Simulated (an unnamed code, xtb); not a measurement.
**Two isomers of C5H9BN2**

We compare a, `N[BH2-][n+]1ccccc1`, a singlet, with b, `CC#CB1NCCN1`, a singlet. Both are isolated molecules in the gas phase, relaxed with r2SCAN-D4/def2-SVP; the shapes shown needn't be the lowest conformers.

a (Å):

```tsv
atom	x (Å)	y (Å)	z (Å)
C	0.1821	1.2002	-0.3796
C	1.3180	0.5199	0.0526
C	1.5836	-0.7479	-0.4717
C	0.7004	-1.2852	-1.4119
C	-0.4128	-0.5385	-1.7903
B	-2.1409	1.4998	-1.6712
N	-3.2084	1.1111	-0.7394
N	-0.6649	0.6743	-1.2765
H	-3.6155	0.1836	-0.7931
H	-3.1866	1.4366	0.2210
H	-2.3153	1.1073	-2.8223
H	-1.7802	2.6688	-1.5579
H	-0.0836	2.1988	-0.0185
H	1.9852	0.9841	0.7829
H	2.4683	-1.3075	-0.1552
H	0.8722	-2.2687	-1.8561
H	-1.1413	-0.8925	-2.5265
```

b (Å):

```xyz
17

C    -2.5506    2.7110   -1.0335
C    -1.6840    1.6189   -0.6283
C    -0.9546    0.6984   -0.2853
C     0.6810   -2.4881    1.0814
C     1.8883   -1.7650    0.4537
B    -0.0428   -0.4520    0.1434
N    -0.3455   -1.4546    1.1138
N     1.2686   -0.7218   -0.3528
H    -2.0907    3.3178   -1.8307
H    -2.7675    3.3818   -0.1857
H    -3.5155    2.3357   -1.4129
H    -1.2712   -1.6958    1.4426
H     0.9219   -2.8886    2.0817
H     0.3769   -3.3463    0.4459
H     2.5336   -1.3371    1.2496
H     2.5124   -2.4558   -0.1398
H     1.8623   -0.0618   -0.8377
```

Runs give these differences E(b) − E(a): GFN2-xTB +2.3 kcal/mol; HF/STO-3G −40.9 kcal/mol (at GFN2-xTB geometries); r2SCAN-D4/def2-SVP//GFN2-xTB −4.6 kcal/mol.

Problem. Estimate which is lower in electronic energy at CCSD(T)/def2-SVP + ΔMP2/def2-TZVPP, and by roughly how much.

Solution. The CCSD(T)/def2-SVP + ΔMP2/def2-TZVPP calculation puts structure b lower, by 5.2 kcal/mol.

Level by level:

| level | geometry | E(b) − E(a) (kcal/mol) | departure from the last row (kcal/mol) | job, with rough time for the two |
| --- | --- | --- | --- | --- |
| GFN2-xTB | GFN2-xTB | +2.3 | +7.5 | optimisation |
| HF/STO-3G | GFN2-xTB | −40.9 | −35.7 | single point, 0.44 s |
| r2SCAN-D4/def2-SVP//GFN2-xTB | GFN2-xTB | −4.6 | +0.6 | single point, 4.5 s |
| r2SCAN-D4/def2-SVP | r2SCAN-D4/def2-SVP | −3.5 | +1.8 | optimisation, 50 s |
| HF/def2-SVP | r2SCAN-D4/def2-SVP | −14.2 | −9.0 | part of the CCSD(T) run |
| MP2/def2-SVP | r2SCAN-D4/def2-SVP | −6.0 | −0.7 | part of the CCSD(T) run |
| CCSD(T)/def2-SVP | r2SCAN-D4/def2-SVP | −7.2 | −2.0 | single point |
| CCSD(T)/def2-SVP + ΔMP2/def2-TZVPP | r2SCAN-D4/def2-SVP | −5.2 |  | single point, 2.2 min |

As drawn, b has 2 C–C, 1 C≡C, 1 C–B, 2 C–N, 2 C–H in place of 2 C∷N, 4 C∷C, 2 B–H (∷ is an aromatic bond). Structure a has a 6-membered ring (with an aromatic ring), b a 5-membered ring.

GFN2-xTB puts the two in the other order. The largest departure from CCSD(T)/def2-SVP + ΔMP2/def2-TZVPP is that of HF/STO-3G, 35.7 kcal/mol. The last row adds to CCSD(T) the change of the MP2 difference between the two basis sets, here +2.0 kcal/mol.

With thermal terms from frequencies at re-optimised GFN2-xTB minima (ideal gas, soft modes damped towards free rotors, one conformer each, 298.15 K, 1 atm): the zero-point term adds +1.6 kcal/mol; ΔH is −2.7 and ΔG −5.2 kcal/mol.

The correlated steps freeze 8 core orbitals. Programs: unnamed code, xtb 6.7.1; the last row on 4 threads of Arm Neoverse V1 on a shared host.
